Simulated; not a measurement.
Saddle point of CH₇BO₃, closed shell (BH₃O₃ ([OH][B]([OH])[OH]) + CH₄ → CH₅BO₂ ([CH3][B]([OH])[OH]) + H₂O; bonds formed: B1–C6, O2–H5; bonds broken: B1–O2, H5–C6), PBE0-D4/def2-TZVP structure:

B1  (-0.096, -0.482, 0.238)
O2  (1.458, -0.614, -0.110)
O3  (-0.355, -0.526, 1.604)
O4  (-0.840, -1.337, -0.579)
H5  (0.886, 0.373, -0.491)
C6  (-0.242, 1.220, -0.420)
H7  (1.536, -1.279, -0.804)
H8  (0.339, -0.141, 2.139)
H9  (-1.414, -1.891, -0.047)
H10  (0.201, 2.031, 0.163)
H11  (-0.161, 1.446, -1.489)
H12  (-1.310, 1.202, -0.204)
(Å)

Energies are electronic, without zero-point energy. Barriers and step energies count from the start structure reached by relaxing down the imaginary mode; all methods use the PBE0-D4 structures, on which another method's saddle can fall below an end. Basis: def2-TZVPP, with def2-QZVPP for the basis limit; cores frozen in the correlated methods. B3LYP uses VWN-RPA correlation. Extrapolation: Hartree–Fock as exp(−7.88 √X), correlation as X^−2.97.

| method | barrier (kJ/mol) | step energy (kJ/mol) |
| --- | --- | --- |
| SPW92 | 210.3 | 93.8 |
| PBE-D4 | 252.8 | 98.9 |
| BLYP-D4 | ? | 105.5 |
| r2SCAN-D4 | ? | 109.4 |
| B97M-V | 292.3 | 111.1 |
| PBE0-D4 | 269.3 | 103.0 |
| B3LYP-D4 | 294.2 | 108.6 |
| r2SCAN0-D4 | ? | 110.4 |
| BHLYP-D4 | 315.5 | 113.8 |
| CAM-B3LYP-D4 | 293.6 | 109.5 |
| wB97X-V | 284.4 | 106.3 |
| wB97M-V | 281.5 | 106.3 |
| B2PLYP | 296.6 | 109.3 |
| PBE-QIDH | 280.2 | 106.4 |
| RPA on PBE | 287.7 | 106.8 |
| HF | 378.5 | 127.9 |
| MP2 | 279.8 | 106.4 |
| CCSD | 302.6 | 109.4 |
| CCSD(T) | 288.9 | 107.0 |

Question: Fill in the withheld barriers. (An estimate is asked for; the value comes from the calculation.)

Answer: The calculation gives: r2SCAN0-D4 279.5; BLYP-D4 283.2; r2SCAN-D4 269.2 kJ/mol. Each is the energy of the saddle less that of the start structure, by the same method.

For comparison, the barrier by CCSD(T) at an estimated basis limit (MP2 extrapolated from triple and quadruple zeta, plus CCSD(T) − MP2 in triple zeta) is 290.1 kJ/mol.

The T1 diagnostic stays at or below 0.012.

Labels in which every atom is bracketed show which atoms are joined, not bond orders.

For scale, one of the runs: CCSD(T)/def2-TZVPP, 253 basis functions, launched by `dft run in.yaml --threads 8 --pin off --events-out ev --progress --plain --max-ram 19148MiB`. The run took 29 s on 8 CPU threads of an AMD EPYC 9R45 (shared host), with 6.2 GiB of host memory at its peak.
